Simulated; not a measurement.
Calculated with an electronic-structure code (gas phase, PBE0-D4/def2-TZVP geometries, no zero-point term in ΔE). CCSD(T)/CBS adds triple-zeta CCSD(T) − MP2 to the extrapolated MP2 energy (def2 sets, frozen cores). Functionals use def2-TZVPP. B3LYP here is the variant with VWN-RPA as its local correlation; programs differ in this. Each species was taken in one conformer, which may not be the lowest.

`BNCO` + `B[SiH2]C` → `B[SiH2]B` + `CNCO`  (formal exchange of groups at a B–N bond)

```
             level  ΔE (eV)
           BLYP-D4     2.44
          B3LYP-D4     2.47
        r2SCANh-D4     2.46
              BLYP     2.44
           r2SCAN0     2.47
       HF/def2-SVP     2.42
SCS-MP2/def2-TZVPP     2.51
      HF/CBS(def2)     2.42
```

Task: What does CCSD(T)/CBS give? (Best estimate.)

Result: Computed: +2.46 eV. The listed levels differ from it by -0.02, 0.01, 0.00, -0.02, 0.01, -0.04, 0.05, -0.04 eV.

Largest T1 diagnostic among the species: 0.015.

Leaving LDA and LC-ωPBE aside and taking each functional with its dispersion term where it has one, the values, not all of them listed here, spread over 0.19 eV, from revPBE-D4 to CAM-B3LYP-D4. LDA lies +0.10 eV from PBE without D4. In def2-TZVPP, CCSD(T) changes the Hartree–Fock value by +0.03 eV (the triples alone add +0.01 eV) and MP2 changes it by +0.14 eV. From BLYP to BHLYP (50 % exact exchange), in def2-TZVPP and without D4, ΔE moves by +0.05 eV.

CCSD(T)/CBS has its own doubt, a few kJ/mol and more with outer-core shells, so smaller differences from it don't rank the levels.

Wall times of runs on species here (9 to 11 atoms): revPBE-D4/def2-TZVPP single point (4 runs), 1.8 to 2.4 s each; LC-wPBE/def2-TZVPP single point (4 runs), 2.1 to 3.1 s each; B3LYP-D4/def2-TZVPP single point (4 runs), 3.2 to 4.9 s each; PBE0-D4/def2-TZVP vibrational analysis (4 runs), 74 s to 2.4 min each. They ran on 2 threads of Arm Neoverse V1 or Arm Neoverse V2. The hosts were shared, so the times are rough. The program was a development build.
